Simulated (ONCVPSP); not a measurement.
# Br: ONCV pseudisation with LDA (Perdew-Wang 92), scalar-relativistic reference atom.

- Element: Br (Z = 35)
- Generator: ONCVPSP 4.0.1
- Type: optimised norm-conserving Vanderbilt (ONCV)
- Functional: LDA (Perdew-Wang 92)
- Relativity: scalar-relativistic
- Frozen core: [Ar]
- Valence charge: 17
- Reference configuration: 3d10 4s2 4p3 (charge +2)
- Partial waves: 4s: rc 1.35 bohr, ncon 4, nbas 8, qcut 5.8 1/bohr, 2 projectors, debl 2.8 Ha; 4p: rc 1.55 bohr, ncon 4, nbas 9, qcut 6.2 1/bohr, 1 projector; 3d: rc 0.95 bohr, ncon 3, nbas 8, qcut 18.7 1/bohr, 3 projectors, debl 3.9 Ha
- Local potential: polynomial inside 0.80 bohr (lpopt 5, dvloc0 3 Ha)
- Core correction: Teter function, fcfact 2.75, rcfact 1.15

All-electron outer shells of the reference configuration (LDA (PZ), scalar-relativistic, ld1.x):

```tsv
shell	level (eV)	outermost node (bohr)	outermost maximum (bohr)
3s	-261.33	0.23	0.48
3p	-197.34	0.21	0.48
3d	-91.08	–	0.43
4s	-42.07	0.67	1.38
4p	-28.43	0.70	1.58
```

Problem. Does this generation succeed?

Solution. No. ONCVPSP 4.0.1 stopped with "ERROR pspot: first pseudo wave function has node, program will stop": the optimised pseudo-wave of the first projector has a node, so the radial equation cannot be inverted for a potential. It happened in the s channel.

The ONCVPSP run behind this lasted 0.21 s of wall time on one thread (processor not recorded).
